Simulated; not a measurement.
A set of 12 reactions (group exchange), with CCSD(T)/CBS values in kJ/mol:

```json
{"reaction": "`OB(O)[Te][SiH3]` + `CC` → `CC[Te]B(O)O` + SiH₄", "ΔE": "91.9"}
{"reaction": "`CC(F)C(F)F` + `[SiH3]NCS` → `CC(S)N[SiH3]` + `FCC(F)F`", "ΔE": "2.7"}
{"reaction": "`[NH2][Mo]([F])(=[S])=[S]` + CH₄ → `[CH3][Mo]([F])(=[S])=[S]` + NH₃", "ΔE": "82.3"}
{"reaction": "`C[SiH]([SiH3])BN` + `C/C=C/N` → `CC(C)=CN` + `NB[SiH2][SiH3]`", "ΔE": "25.2"}
{"reaction": "`BBCOC` + CH₄ → `CBCOC` + BH₃", "ΔE": "-9.4"}
{"reaction": "`BB(N)[SiH3]` + GeH₄ → `N[B]([SiH3])[GeH3]` + BH₃", "ΔE": "-13.8"}
{"reaction": "`O[Si](O)(O)Cl` + `C=CCCCl` → `O[Si](O)(Cl)Cl` + `C=CCCO`", "ΔE": "44.8"}
{"reaction": "`C=C(C)C=S` + `CF` → `C=C(C=S)CF` + CH₄", "ΔE": "-13.5"}
{"reaction": "`[BH2][AlH2]` + `C=CC(=C)Cl` → `B/C=C(\\Cl)C=C` + `[AlH3]`", "ΔE": "-56.2"}
{"reaction": "`BO[Si](C)(F)S` + BH₃ → `B[Si](C)(F)S` + `BO`", "ΔE": "116.2"}
{"reaction": "`C=[CH][AlH2]` + `C1=COCC1` → `[AlH2][CH]1C=COC1` + `C=C`", "ΔE": "10.1"}
{"reaction": "`[F][Zn][CH2][SeH]` + `C=CS` → `C=C(S)C[SeH]` + `[F][ZnH]`", "ΔE": "6.9"}
```

Isolated molecules relaxed with PBE0-D4/def2-TZVP; ΔE leaves out vibrations. CBS: MP2 limit from def2 TZ/QZ plus the TZ coupled-cluster correction, frozen cores. This one scheme is used for every species. Double bonds are as drawn, so ΔE can hold a change between cis and trans. DFT in def2-TZVPP. B3LYP here is the variant with VWN-RPA as its local correlation; programs differ in this. def2 core potentials past Kr. For Ge, Mo, Se, Te outer-core shells are correlated without core-valence functions, which leaves a few kJ/mol of doubt a bond. Scalar relativity is left out up to krypton. Each species was taken in one conformer, which may not be the lowest. Close contacts that the SMILES don't draw, and that count in the energies: S···B 2.10 Å in `B[Si](C)(F)S`.

Problem. Give the mean, mean absolute and largest difference (level minus CCSD(T)/CBS, kJ/mol) for: r2SCAN-D4, PBE0-D4, B3LYP-D4, ωB97X-V, ωB97M-V, PBE, r2SCAN, PBE0, MP2/def2-TZVPP, SCS-MP2/def2-TZVPP, CCSD(T)/def2-TZVPP, HF/def2-QZVPP, MP2/CBS(def2), CCSD/CBS(def2). (Estimate.)

Solution. The program gave:
```csv
level,mean,mean absolute,largest
r2SCAN-D4,-0.1,8.3,-22.0
PBE0-D4,-1.4,7.7,-32.7
B3LYP-D4,1.4,4.4,11.5
ωB97X-V,1.0,3.3,7.6
ωB97M-V,-0.3,3.5,7.6
PBE,-1.1,11.1,-56.6
r2SCAN,0.5,8.3,-22.8
PBE0,0.4,7.8,-34.7
MP2/def2-TZVPP,-2.3,4.0,-12.2
SCS-MP2/def2-TZVPP,0.0,4.2,11.7
CCSD(T)/def2-TZVPP,-0.7,1.2,-3.3
HF/def2-QZVPP,11.8,13.1,76.5
MP2/CBS(def2),-1.6,3.8,-11.8
CCSD/CBS(def2),2.0,2.9,11.6
```

The largest T1 diagnostic in the set is 0.025, for `[CH3][Mo]([F])(=[S])=[S]` (customary mark 0.02).

CCSD(T)/CBS is a level of theory with its own doubt, and the functionals carry their triple-zeta basis error, so these figures describe this set and don't rank the functionals.

Wall-clock times of runs on species here (3 to 15 atoms): PBE0-D4/def2-TZVPP single point (44 runs), 0.25 to 6.5 s each on 2 to 4 threads, plus one NVIDIA H100 GPU for 2 of the runs; B97M-V/def2-TZVPP single point (28 runs), 1 to 13 s each on 2 to 4 threads; PBE0-D4/def2-TZVP relaxation (44 runs), 0.85 to 90 s each on 2 to 4 threads, plus one NVIDIA H100 GPU for 2 of the runs; CCSD(T)/def2-TZVPP single point (42 runs), 0.55 s to 16 min each on 2 to 4 threads, plus one NVIDIA H100 GPU for 2 of the runs. They ran on various AMD EPYC, Arm Neoverse and Intel Xeon processors (where recorded). Some hosts and some GPUs were shared, and the program was a development build.
